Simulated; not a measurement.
Relaxation path of GaHF (start shape: linear). Method: Hartree-Fock/def2-TZVP, unrestricted as run.

```xyz
3

Ga     0.0000     0.0000     0.0870
H      0.0000     0.0000     1.6222
F      0.0000     0.0000    -1.7092
```
Charge 0, spin multiplicity 2.

Energy above the end point at the optimiser's evaluations (trial steps that it rejected included):

(evaluation, kcal/mol): (1, 17.52); (2, 12.03); (3, 9.40); (4, 8.22); (5, 5.25); (6, 3.16); (7, 1.76); (8, 0.89); (9, 0.44); (10, 0.20); (12, 0.04); (13, 0.02); (14, 0.01); (15, 0.00); (16, 0.00); (17, 0.00); (18, 0.00); (19, 0.00); (20, 0.00); (21, 0.00)

Distances along the way (Å):

```
evaluation  Ga1–H2
----------  ------
1             1.54
5             2.44
9             3.61
13            4.70
17            5.63
21            5.95
```

Outcome: it ends as separated FGa + H (closest contact Ga1···H2 5.9 Å); no bound minimum reached, the pieces drift apart (C∞v). Which piece holds the spin is not read from the run. Distances between the pieces and their soft modes are only loosely converged. Another start of this set ends 21.3 kcal/mol lower at this level ([F][GaH]; Cs). <S²> = 0.75.
